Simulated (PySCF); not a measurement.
Isomers of C6H8O3, one GFN2-xTB conformer each. Single-point energies are computed at PBE0/pcSseg-1 (PySCF, gas phase, no added dispersion term), electronic only.

Question: Rank them by PBE0/pcSseg-1 energy, lowest first (kJ/mol).
A. `[CH3:1][C@@H:2]1[O:3][CH2:4][CH:5]=[C:6]1[C:7](=[O:8])[OH:9]` with C5–C6–C7–O8 -2°, C6–C7–O9–H -179°
B. `[CH2:1]=[CH:2][O:3]/[CH:4]=[CH:5]\[C:6](=[O:7])[O:8][CH3:9]` with C1–C2–O3–C4 180°, C2–O3–C4–C5 180°, C4–C5–C6–O7 0°, C5–C6–O8–C9 180°
C. `[CH2:1]=[C:2]1[C@@H:3]([C:4](=[O:5])[OH:6])[C@H:7]1[O:8][CH3:9]` with C2–C3–C4–O5 23°, C3–C4–O6–H 179°, C3–C7–O8–C9 -80°

Answer: A (0.0), B (121.0), C (171.1).

As drawn, the highest has a three-membered ring, which the lowest lacks. GFN2-xTB itself gives, in the same order: 0.0, 108.4, 143.2. Both levels put the same isomer lowest; measured from each level's own lowest isomer, the values differ by up to 27.9 kJ/mol (C=C1[C@@H](C(=O)O)[C@H]1OC: 143.2 against 171.1).

Question: Which frontier levels, dipoles and rotational constants go with these structures?

Answer: 
```json
{"SMILES": "C[C@@H]1OCC=C1C(=O)O", "HOMO (eV, PBE0/pcSseg-1)": "-7.14", "LUMO (eV)": "-1.50", "dipole (D)": "0.43", "A, B, C (MHz)": "2821, 1359, 999.2"}
{"SMILES": "C=CO/C=C\\C(=O)OC", "HOMO (eV, PBE0/pcSseg-1)": "-6.80", "LUMO (eV)": "-1.01", "dipole (D)": "2.46", "A, B, C (MHz)": "5425, 707.0, 627.9"}
{"SMILES": "C=C1[C@@H](C(=O)O)[C@H]1OC", "HOMO (eV, PBE0/pcSseg-1)": "-7.52", "LUMO (eV)": "-0.44", "dipole (D)": "2.36", "A, B, C (MHz)": "1861, 1588, 1061"}
```

Time and hardware: 3 timed runs behind this (PBE0/pcSseg-1 NMR shielding; inputs of 17 atoms) took 24 to 52 s of wall time each, on one thread of Arm Neoverse N1 or Intel Xeon Platinum 8259CL (where recorded). Some hosts were shared, so the times are rough.
